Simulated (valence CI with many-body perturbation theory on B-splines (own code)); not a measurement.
Hyperfine factors and g values of Bk XVII

Method: valence CI with perturbative core correlation (CI+MBPT): three valence electrons over a frozen Dirac-Fock core [Xe] 4f14 5d10, radial functions for each j: 8 s, 8 p, 9 d, 9 f, 6 g, 3 h, 2 i, with the one-electron correlation potential Σ1, the two-electron term Σ2, the three-electron term Σ3, Breit, model QED; selected CI, second order for the rest (own B-spline code, finite nucleus).

No measured levels were compared; by estimate terms of the open shell hold to a few per cent of their energy, and close levels can change places; configurations with another count of f electrons can be misplaced by thousands of cm⁻¹. Core correlation moves these levels by up to 16000 cm⁻¹, and in measured spectra 5 to 20 % of such shifts remained as error; rates that hang on mixing are uncertain with them. The lowest computed level is not the ground level that NIST lists (2F°5/2, for many ions itself from theory).

A/g_I is the dipole constant over the nuclear g factor μ/I (μ in nuclear magnetons, uniformly magnetised nucleus), B/Q the quadrupole constant per barn. Both hold the static response of the core; the bare values leave it out. Large factors of s and p1/2 electrons are usually good to 5 to 10 %; those of open d and f shells near neutrality can be off by tens of per cent, and small factors of p3/2, d and f electrons come from cancelling terms and can be off by a factor of two or in sign, in half-filled shells by more. B is blank for J = 1/2, where it vanishes, and for nearly pure S terms. Energies count from the lowest level.

Levels are named by their leading jj configuration (3d3/2^4 stands for four electrons in 3d with j = 3/2), which in mixed levels can hold well under half, so a name can repeat and another be missing. Letters in brackets count levels of one name in rising energy.

| Level | E (cm⁻¹) | g | A/g_I (MHz) | A/g_I bare | B/Q (MHz/b) | B/Q bare |
| --- | --- | --- | --- | --- | --- | --- |
| (6s^2 6p1/2) J=1/2 | 0 | 0.665 | 169000 | 159000 |  |  |
| (5f5/2 6s^2) J=5/2 | 9083 | 0.855 | 1460 | 1670 | 3070 | 2280 |
| (5f7/2 6s^2) J=7/2 | 27720 | 1.142 | 1020 | 1370 | 3650 | 2490 |
| (6s^2 6p3/2) J=3/2 | 201350 | 1.333 | 8970 | 7710 | 23000 | 20900 |
| (5f5/2 6s 6p1/2) J=5/2 [a] | 212200 | 0.734 | -26000 | -24200 | 1600 | 939 |
| (5f5/2 6s 6p1/2) J=7/2 | 226050 | 0.993 | 48600 | 45900 | -1870 | -2370 |
| (5f5/2 6s 6p1/2) J=3/2 | 226920 | 0.582 | -120000 | -112000 | -1120 | -1010 |
| (6s 6p1/2^2) J=1/2 | 227760 | 2.197 | 500000 | 470000 |  |  |
| (5f5/2^2 6s) J=7/2 | 228660 | 0.746 | -25800 | -24200 | 1260 | 776 |
| (5f5/2 6s 6p1/2) J=5/2 [b] | 230480 | 1.043 | 57000 | 53900 | 4770 | 4340 |
| (5f5/2^2 6s) J=9/2 | 233500 | 1.007 | 42300 | 40100 | 2030 | 1360 |
| (5f7/2 6s 6p1/2) J=7/2 [a] | 235270 | 1.199 | 37700 | 35900 | 782 | 60.7 |
| (5f5/2^2 6s) J=3/2 | 242610 | 0.487 | -106000 | -99700 | -453 | -558 |
| (5f7/2 6s 6p1/2) J=9/2 | 243770 | 1.157 | 53300 | 50500 | -2300 | -2520 |
| (5f5/2^2 6s) J=5/2 | 245450 | 1.053 | 56400 | 53200 | 462 | 280 |
| (5f5/2 5f7/2 6s) J=11/2 [a] | 247030 | 1.129 | 37500 | 35700 | 3140 | 2100 |
| (5f7/2 6s 6p1/2) J=7/2 [b] | 251350 | 1.024 | -10700 | -9660 | 4790 | 3930 |
| (5f5/2 5f7/2 6s) J=7/2 [a] | 252820 | 1.211 | 50600 | 48100 | -251 | -274 |
| (5f7/2 6s 6p1/2) J=5/2 | 253200 | 1.026 | -68600 | -64000 | -1280 | -1520 |
| (5f5/2 5f7/2 6s) J=9/2 [a] | 256520 | 1.017 | 5220 | 5260 | 866 | 18.1 |
| (5f7/2^2 6s) J=13/2 | 258260 | 1.217 | 38800 | 37200 | 4010 | 2620 |
| (5f5/2 5f7/2 6s) J=9/2 [b] | 260250 | 1.180 | 42500 | 40600 | -145 | -528 |
| (5f5/2 5f7/2 6s) J=5/2 [a] | 264160 | 1.080 | -6100 | -5210 | -344 | -514 |
| (5f5/2 5f7/2 6s) J=7/2 [b] | 267650 | 0.971 | -26100 | -24100 | 2320 | 1590 |
| (5f5/2^2 6s) J=1/2 | 268460 | 2.579 | 362000 | 344000 |  |  |
| (5f5/2 5f7/2 6s) J=3/2 [a] | 270370 | 1.434 | 31600 | 30700 | 1260 | 814 |
| (5f5/2 5f7/2 6s) J=5/2 [b] | 271030 | 1.227 | 67400 | 63900 | -1570 | -1160 |
| (5f5/2 5f7/2 6s) J=11/2 [b] | 272200 | 1.026 | -30500 | -28100 | 4870 | 3320 |
| (5f7/2^2 6s) J=9/2 | 273790 | 1.160 | 55100 | 52100 | -391 | -429 |
| (5f5/2 5f7/2 6s) J=3/2 [b] | 276890 | 1.144 | 19400 | 18600 | -996 | -681 |
| (5f5/2 5f7/2 6s) J=13/2 | 281600 | 1.089 | 39300 | 37200 | 6650 | 4650 |
| (5f7/2^2 6s) J=7/2 | 282990 | 1.092 | -46100 | -42600 | -789 | -596 |
| (5f7/2^2 6s) J=11/2 | 284690 | 0.988 | -35300 | -32900 | 5450 | 3770 |
| (5f5/2 5f7/2 6s) J=1/2 | 288640 | 0.798 | -27600 | -27600 |  |  |
| (5f7/2^2 6s) J=5/2 | 289740 | 1.337 | 98700 | 93400 | -2210 | -1470 |
| (5f7/2^2 6s) J=3/2 | 300580 | 1.235 | -83900 | -77300 | -1960 | -1380 |
| (5f7/2^2 6s) J=1/2 | 328280 | 1.964 | 493000 | 464000 |  |  |
| (6s 6p1/2 6p3/2) J=3/2 [a] | 403910 | 1.626 | 102000 | 95000 | 18400 | 16800 |
| (5f5/2 6s 6p3/2) J=7/2 [a] | 411880 | 1.143 | 56100 | 52700 | 4890 | 4220 |
| (5f5/2 6s 6p3/2) J=5/2 [a] | 412220 | 1.084 | 38600 | 36100 | -2840 | -2520 |

Run time: the calculation behind this took 3.8 min on one thread of Arm Neoverse V1. The host was shared with other jobs.
